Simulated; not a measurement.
Calculated with an electronic-structure code (gas phase, PBE0-D4/def2-TZVP geometries, no zero-point term in ΔE). CCSD(T)/CBS is the MP2 limit (def2-TZVPP, def2-QZVPP) plus CCSD(T) − MP2 in def2-TZVPP, frozen cores. Functionals use def2-TZVPP. B3LYP here is the variant with VWN-RPA as its local correlation; programs differ in this. For As outer-core shells are correlated without core-valence functions, which leaves a few kJ/mol of doubt a bond. Scalar relativity is left out up to krypton. One conformer a species, not always the lowest.

`C[SiH2]CB(F)F` + arsine → `C[SiH2][AsH2]` + `CB(F)F`  (ligand exchange at the Si–C bond)

`C[SiH2]CB(F)F`:

Cartesian coordinates in Å:
```
C -0.647 -0.886 -1.461
Si 0.828 -0.044 -0.685
C 0.603 0.142 1.183
B -0.630 1.001 1.536
F -0.551 2.310 1.721
F -1.846 0.479 1.627
H -0.507 -0.997 -2.538
H -1.561 -0.311 -1.296
H -0.796 -1.881 -1.035
H 1.024 1.306 -1.282
H 2.064 -0.838 -0.926
H 1.520 0.590 1.573
H 0.499 -0.871 1.583
```

`[AsH3]`:

Z-matrix (Å, degrees):
```
As
H 1 1.522
H 1 1.522 2 92.0
H 1 1.522 2 92.0 3 -92.1
```

`C[SiH2][AsH2]`:

Cartesian coordinates in Å:
```
C 1.464 -0.386 0.321
Si -0.298 0.194 0.580
As -1.629 -0.500 -1.252
H 2.087 -0.114 1.176
H 1.895 0.072 -0.572
H 1.502 -1.470 0.201
H -0.335 1.670 0.765
H -0.877 -0.437 1.798
H -2.780 0.411 -0.849
H -1.030 0.561 -2.166
```

`CB(F)F`:

Cartesian coordinates in Å:
```
C -0.648 -0.216 0.154
B 0.785 0.260 -0.219
F 1.091 0.740 -1.413
F 1.777 0.214 0.655
H -1.331 -0.208 -0.694
H -0.618 -1.222 0.582
H -1.057 0.432 0.936
```

Task: Is it downhill or uphill in electronic energy at CCSD(T)/CBS, and by how much? (Best estimate.)

Result: The calculation gave: Downhill: ΔE = -23.5 kJ/mol.

Task: What do these levels give: PBE0-D4, ωB97M-V, B2PLYP, PBE0, B3LYP, HF/def2-TZVPP, MP2/def2-TZVPP, SCS-MP2/def2-TZVPP, CCSD(T)/def2-TZVPP, HF/def2-QZVPP, MP2/def2-QZVPP, SCS-MP2/def2-QZVPP? (Best estimate.)

Result: The calculation gave: PBE0-D4 -26.5, ωB97M-V -19.2, B2PLYP -24.0, PBE0 -27.9, B3LYP -25.3, HF/def2-TZVPP -22.4, MP2/def2-TZVPP -22.8, SCS-MP2/def2-TZVPP -21.3, CCSD(T)/def2-TZVPP -20.7, HF/def2-QZVPP -21.7, MP2/def2-QZVPP -24.2, SCS-MP2/def2-QZVPP -22.4 kJ/mol.

Largest T1 diagnostic among the species: 0.012.

Wall-clock times of runs on species here (4 to 13 atoms): PBE0-D4/def2-TZVPP single point (4 runs), 0.35 to 3.7 s each on 2 to 4 threads, plus one NVIDIA H100 GPU for one of the runs; wB97M-V/def2-TZVPP single point (4 runs), 1.1 to 16 s each on 2 to 4 threads, plus one NVIDIA H100 GPU for one of the runs; CCSD(T)/def2-TZVPP single point (4 runs), 0.95 s to 2.1 min each on 2 to 4 threads, plus one NVIDIA H100 GPU for one of the runs; CCSD(T)/def2-QZVPP single point, 2.5 min on 2 threads. They ran on various AMD EPYC and Arm Neoverse processors (where recorded). Some hosts and some GPUs were shared, and the program was a development build.
